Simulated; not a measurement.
Reactions of `N[SiH2]CBO`.

Calculated with an electronic-structure code (gas phase, PBE0-D4/def2-TZVP geometries, no zero-point term in ΔE). CBS: MP2 limit from def2 TZ/QZ plus the TZ coupled-cluster correction, frozen cores. This one scheme is used for every species, atoms too. For atomizations the MP2-based limit and the directly extrapolated one differ by several kJ/mol either way, and by 10 to 25 for some Ge, Se and Sn compounds, so smaller differences from it don't rank the levels. Functionals use def2-TZVPP. Open shells (•) are unrestricted, without spin–orbit coupling. Spin–orbit coupling would lower the free atoms: a little for B, C, O, Si. def2 core potentials past Kr. For Sn outer-core shells are correlated without core-valence functions, so the limit isn't a true one: a few kJ/mol of doubt a bond, and 10 to 20 or more in all where bonds break to atoms. Each species was taken in one conformer, which may not be the lowest.

```
                                                 reaction  ωB97X-V (eV)  PBE0-D4 (eV)  CCSD/CBS(def2) (eV)  CCSD(T)/CBS(def2) (eV)
            `N[SiH2]CBO` + SiH₄ → `N[SiH2][SiH3]` + `CBO`          0.14          0.07                 0.16                    0.16
              `N[SiH2]CBO` + ethane → `CC[SiH2]N` + `CBO`          0.17          0.18                 0.17                    0.17
            `N[SiH2]CBO` → B• + C• + 8 H• + N• + O• + Si•         50.03         49.74                49.23                   49.84
      `N[SiH2]CBO` + `CC(=N)S` → `CC(=N)SBO` + `C[SiH2]N`         -0.50         -0.53                -0.49                   -0.52
    `N[SiH2]CBO` + `[SiH3]Cl` → `OBCl` + `N[SiH2]C[SiH3]`          0.09          0.06                 0.11                    0.08
      `N[SiH2]CBO` + `[SiH3]S` → `OBCS[SiH3]` + `N[SiH3]`          0.70          0.72                 0.72                    0.71
                 `N[SiH2]CBO` + HCl → `N[SiH2]CBCl` + H₂O          0.40          0.35                 0.37                    0.35
`N[SiH2]CBO` + `CC[SiH2]CO` → `N[SiH2][SiH2]CO` + `CCCBO`          0.57          0.52                 0.60                    0.60
 `N[SiH2]CBO` + `[OH][SnH3]` → `OB[O][SnH3]` + `C[SiH2]N`         -1.41         -1.36                -1.44                   -1.42
                    `N[SiH2]CBO` + H₂ → `OBC[SiH3]` + NH₃          0.25          0.23                 0.24                    0.27
```

Largest T1 diagnostic: 0.014, for `OB[O][SnH3]`.

Wall-clock times of runs on species here (2 to 15 atoms): PBE0-D4/def2-TZVPP single point (26 runs), 0.05 to 7.5 s each on 2 to 4 threads; wB97X-V/def2-TZVPP single point (26 runs), 0.15 to 15 s each on 2 to 4 threads; PBE0-D4/def2-TZVP relaxation (26 runs), 0.15 s to 2.3 min each on 2 to 4 threads; CCSD(T)/def2-TZVPP single point (26 runs), 0.1 s to 9.8 min each on 2 to 4 threads, plus one NVIDIA H100 GPU for one of the runs; PBE0-D4/def2-TZVP vibrational analysis (20 runs), 0.15 s to 5.4 min each on 2 to 4 threads. They ran on various AMD EPYC, Arm Neoverse and Intel Xeon processors (where recorded). Some hosts and some GPUs were shared, so the times are rough. The program was a development build.
